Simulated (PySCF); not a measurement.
# Computed vibrations of [Ra(NH3)3]2+

[Ra(NH3)3]2+ (singlet). PySCF 2.14.0, RKS B3LYP, Ra CRENBL with ECP78, N def2-SVP, H def2-SVP; non-relativistic Hamiltonian with scalar-relativistic core potentials where named; density fitting; no spin-orbit coupling. Central differences of gradients.

```xyz
13

Ra    0.0000    0.0000    0.0000
N     2.9443   -0.0002    0.0000
H     3.3810   -0.4657    0.8063
H     3.3810   -0.4657   -0.8063
H     3.3800    0.9313    0.0000
N    -1.4720    2.5499    0.0000
H    -1.2872    3.1609    0.8063
H    -1.2872    3.1609   -0.8063
H    -2.4965    2.4615    0.0000
N    -1.4723   -2.5498    0.0000
H    -2.0938   -2.6952    0.8063
H    -2.0938   -2.6952   -0.8063
H    -0.8835   -3.3928    0.0000
```

Run from Python with OMP_NUM_THREADS=2. Where DIIS fails, smearing, a level shift and second-order steps follow.
It took 86 s on 2 threads of Arm Neoverse V1 (shared host).

**Question.** What are the harmonic wavenumbers and infrared intensities?

**Answer.** Modes are labelled in C3h; negative numbers are unstable modes, those under 60 cm⁻¹ near the noise; a finer grid moves soft modes by up to 10 cm⁻¹.
| cm⁻¹ | km/mol | symmetry |
| --- | --- | --- |
| -48 | – | e'' |
| -48 | – | e'' |
| -46 | – | a'' |
| -22 | – | a'' |
| 33 | 3.4 | e' |
| 33 | 3.4 | e' |
| 222 | 0.0 | a' |
| 224 | 5.2 | e' |
| 224 | 5.2 | e' |
| 476 | 0.0 | a' |
| 486 | 0.0 | e'' |
| 486 | 0.0 | e'' |
| 494 | 195.0 | a'' |
| 499 | 90.3 | e' |
| 499 | 90.3 | e' |
| 1313 | 177.2 | e' |
| 1313 | 177.2 | e' |
| 1315 | 0.0 | a' |
| 1650 | 39.0 | e' |
| 1650 | 39.0 | e' |
| 1650 | 76.8 | a'' |
| 1651 | 0.0 | a' |
| 1651 | 0.0 | e'' |
| 1651 | 0.0 | e'' |
| 3416 | 58.4 | e' |
| 3416 | 58.4 | e' |
| 3416 | 0.0 | a' |
| 3496 | 0.0 | e'' |
| 3496 | 0.0 | e'' |
| 3497 | 138.4 | a'' |
| 3497 | 0.0 | a' |
| 3498 | 68.1 | e' |
| 3498 | 68.1 | e' |

**Question.** Is this a minimum?

**Answer.** Probably not: 3 unstable, though so soft as to be near the noise (and 1 more above −25 cm⁻¹, within the noise); the lowest moves the atoms so:
```
Ra   0.00  0.00  0.00
N    0.00  0.00  0.02
H   -0.01  0.11  0.09
H    0.01 -0.11  0.09
H    0.00  0.00 -0.10
N    0.00  0.00 -0.01
H    0.34  0.20 -0.24
H   -0.34 -0.20 -0.24
H    0.00  0.00  0.45
N    0.00  0.00 -0.02
H    0.24 -0.14  0.14
H   -0.24  0.14  0.14
H    0.00  0.00 -0.35
```
